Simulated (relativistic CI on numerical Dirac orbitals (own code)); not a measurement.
Line list: Electric-dipole lines, Lv XLIV

These numbers are calculated, not measured: Dirac-Coulomb-Breit CI, separate exchange-only KLI orbitals for each configuration, QED by a radiative potential, unscaled Slater integrals (own radial code, finite nucleus).

CI space (outside the closed core [Kr] 4d10 4f14): 5s2 5p6 5d5, 5s2 5p6 5d4 5f, 5s2 5p5 5d6, 5s2 5p6 5d3 5f 6s, 5s2 5p6 5d4 6p, 5s2 5p6 5d3 6s 6p, 5s2 5p6 5d3 6s2, 5s2 5p6 5d2 5f 6s2, 5s2 5p6 5d2 6s2 6p, 5p6 5d7, 5p5 5d8. Double excitations out of closed p, d and f shells are left out; levels of such configurations are missing from the list, as are those of other unlisted configurations, and high levels can miss mixing partners.

```tsv
λ vac (Å)	Lower	Upper	A (s⁻¹)	E lower (eV)	E upper (eV)
40.582	5s2 5p6 5d5 2D_5/2 [1]	5s2 5p6 5d4 5f 4G°_5/2 [132]	1.93e+12	0.000	305.513
40.646	5s2 5p6 5d5 2D_5/2 [1]	5s2 5p6 5d4 5f 2D°_5/2 [131]	8.40e+12	0.000	305.034
40.758	5s2 5p6 5d5 2D_5/2 [1]	5s2 5p6 5d4 5f 2F°_7/2 [130]	9.20e+12	0.000	304.199
40.779	5s2 5p6 5d5 2D_5/2 [1]	5s2 5p6 5d4 5f 2P°_3/2 [129]	8.67e+12	0.000	304.036
43.747	5s2 5p6 5d5 6S_5/2 [2]	5s2 5p6 5d4 5f 2F°_7/2 [181]	9.71e+11	43.750	327.163
44.423	5s2 5p6 5d5 4G_7/2 [3]	5s2 5p6 5d4 5f 2F°_7/2 [181]	5.64e+11	48.066	327.163
44.434	5s2 5p6 5d5 2H_11/2 [5]	5s2 5p6 5d4 5f 2G°_9/2 [188]	4.99e+11	49.018	328.048
49.440	5s2 5p6 5d5 6S_5/2 [2]	5s2 5p6 5d4 5f 4D°_7/2 [111]	4.58e+11	43.750	294.527
49.512	5s2 5p6 5d5 2H_11/2 [5]	5s2 5p6 5d4 5f 2H°_11/2 [124]	3.38e+11	49.018	299.432
49.678	5s2 5p6 5d5 2G_9/2 [6]	5s2 5p6 5d4 5f 2H°_9/2 [125]	4.27e+11	50.869	300.447
49.812	5s2 5p6 5d5 2H_11/2 [5]	5s2 5p6 5d4 5f 2G°_9/2 [120]	5.49e+11	49.018	297.922
49.880	5s2 5p6 5d5 2G_9/2 [6]	5s2 5p6 5d4 5f 2H°_11/2 [124]	6.15e+11	50.869	299.432
49.987	5s2 5p6 5d5 2F_7/2 [8]	5s2 5p5 5d6 2F°_5/2 [128]	1.04e+12	53.742	301.776
50.008	5s2 5p6 5d5 2F_7/2 [8]	5s2 5p6 5d4 5f 2G°_7/2 [126]	8.08e+11	53.742	301.669
50.245	5s2 5p6 5d5 2G_9/2 [6]	5s2 5p5 5d6 2F°_7/2 [118]	6.78e+11	50.869	297.627
50.323	5s2 5p6 5d5 2H_11/2 [5]	5s2 5p5 5d6 2G°_9/2 [114]	4.25e+11	49.018	295.393
50.431	5s2 5p6 5d5 2H_11/2 [5]	5s2 5p6 5d4 5f 2I°_13/2 [112]	7.45e+11	49.018	294.868
50.588	5s2 5p6 5d5 2H_11/2 [5]	5s2 5p6 5d4 5f 4H°_11/2 [109]	5.29e+11	49.018	294.104
50.797	5s2 5p6 5d5 2D_5/2 [1]	5s2 5p6 5d4 5f 4F°_7/2 [48]	6.44e+11	0.000	244.077
51.309	5s2 5p6 5d5 2D_5/2 [1]	5s2 5p5 5d6 2D°_5/2 [46]	6.52e+11	0.000	241.643
```

Terms are leading LS components. Brackets give the number of a level in order of energy, since labels repeat. The list gives strong lines, with weight on those to low levels, without lines whose two gauges differ by over a factor of 2.5, among the lowest 200 of 1569 levels, so that lines to higher ones, which can be the strongest, are missing. Levels whose partners in the same complex of configurations lie outside the list can be far off, and so can their lines. Rates are taken at the computed energies, electric ones in the length gauge.

At this charge energies of transitions that change n are usually good to better than 1 %, and those within a shell (Δn = 0) to a few per cent.

LS names give the leading component of a level, which can be under half, so a name can repeat, a term be missing and a line seem to break the LS rules.

Cost: the run behind this took 1.1 s of wall time on one thread of Arm Neoverse V2. The host was shared with other jobs, which can slow a run.
